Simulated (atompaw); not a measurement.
Cutoff test, Al (Z = 13), PAW (atompaw)

- Element: aluminium
- Generator: atompaw 4.2.0.5
- Type: PAW
- Functional: LDA (PW92)
- Relativity: non-relativistic
- Frozen core: [Ne]
- Valence charge: 3
- Reference configuration: 3s2 3p1
- Partial waves: 3s (bound): rc 2.30 bohr; 3s channel at 0.35 Ry: rc 2.05 bohr; 3p (bound): rc 2.30 bohr; 3p channel at 2.4 Ry: rc 2.30 bohr
- Local potential: troulliermartins scheme with l = 2 at 0 Ry, radius 2.05 bohr
- Core correction: smooth core density matched at 1.20 bohr
- Augmentation charge: sinc compensation charge, radius 2.00 bohr; PAW radius 2.30 bohr; waves and projectors: custom polynom2 7 10 vanderbiltortho

The pseudo-atom Hamiltonian at the reference potential is diagonalised in spherical Bessel functions j_l(qr) that vanish at 20 bohr, with q² up to the cutoff. All-electron valence levels (Ry): 3s -0.5738, 3p -0.2052.

Task: How do the lowest levels (Ry) of each channel move with the cutoff, and are there ghosts?

Result:

| cutoff (Ry) | s #1 | s #2 | p #1 | p #2 | d #1 | d #2 | f #1 | f #2 | Σ f·Δε (mRy) |
| --- | --- | --- | --- | --- | --- | --- | --- | --- | --- |
| 8 | -0.5734 | -0.0220 | -0.2049 | 0.0267 | 0.0469 | 0.1238 | 0.1040 | 0.2261 | 1.1 |
| 10 | -0.5737 | -0.0221 | -0.2049 | 0.0267 | 0.0468 | 0.1235 | 0.1040 | 0.2261 | 0.4 |
| 12 | -0.5737 | -0.0222 | -0.2051 | 0.0267 | 0.0467 | 0.1233 | 0.1040 | 0.2261 | 0.2 |
| 15 | -0.5737 | -0.0222 | -0.2051 | 0.0267 | 0.0467 | 0.1232 | 0.1040 | 0.2261 | 0.1 |
| 400 | -0.5738 | -0.0222 | -0.2052 | 0.0267 | 0.0466 | 0.1229 | 0.1040 | 0.2261 | 0.0 |

Result: no extra level below or beside the all-electron valence levels (s, p, d, f tested); 10 mRy is reached at 6 Ry and 1 mRy at 10 Ry.

Timing: the atompaw run behind this took 0.44 s of wall time on one thread (processor not recorded).
